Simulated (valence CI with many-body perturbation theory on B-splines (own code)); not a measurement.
## Ra¹⁷⁺: key properties

Computed by valence CI with perturbative core correlation (CI+MBPT): three valence electrons over a frozen Dirac-Fock core [Xe] 4f14, a basis of 7 s, 7 p, 8 d, 6 f, 4 g, 1 h functions for each j, with the one-electron correlation potential Σ1, the two-electron term Σ2, the three-electron term Σ3, Breit, model QED; selected CI, second order for the rest, scaled by the run's own slope (own B-spline code, finite nucleus).

No measured spectrum was set against this ion. As an estimate, terms of the open shell hold to 2 to 4 % of their energy, and close levels can change places. Excitations out of the core, of the other parity, are not computed and may begin above about 67 eV (a cautious bound); beyond it only levels of the ground parity were kept, without lifetimes.

Levels are named by their leading jj configuration (3d3/2^4 stands for four electrons in 3d with j = 3/2), which in mixed levels can hold well under half, so a name can repeat and another be missing.

Rates and lifetimes use the calculated energies. Strong lines usually hold to 10 to 20 %, long lifetimes can be off by a factor of two.

Task: What is the ground level?

Result: (5d3/2^3) J=3/2, composition 55 % 5d3 4F + 33 % 5d3 2D + 8 % 5d3 2P, g = 0.659.

Task: What is the ionisation energy?

Result: 383.05 eV; NIST lists 382 ± 3 eV (theoretical).

Task: Name the longest-lived excited levels whose lifetime is computed, and their main decay.

Result: (5d3/2^2 5d5/2) J=9/2 at 62819 cm⁻¹ lives 9.87 s, mostly by M1 to (5d3/2^2 5d5/2) J=7/2.

Task: How well does LS coupling describe the low levels?

Result: Among the lowest 20 levels the leading LS term, summed over configurations, holds 60 % on average. For single configurations the figures are 60 % in LS and 93 % in jj coupling. Terms mix most in the J = 3/2 level at 55886 cm⁻¹, where the leading one holds 41 %.

Timing: the calculation behind this needed 93 s of wall time on one thread of Intel Xeon at 2.3 GHz. The host was shared with other jobs, which can slow a run.
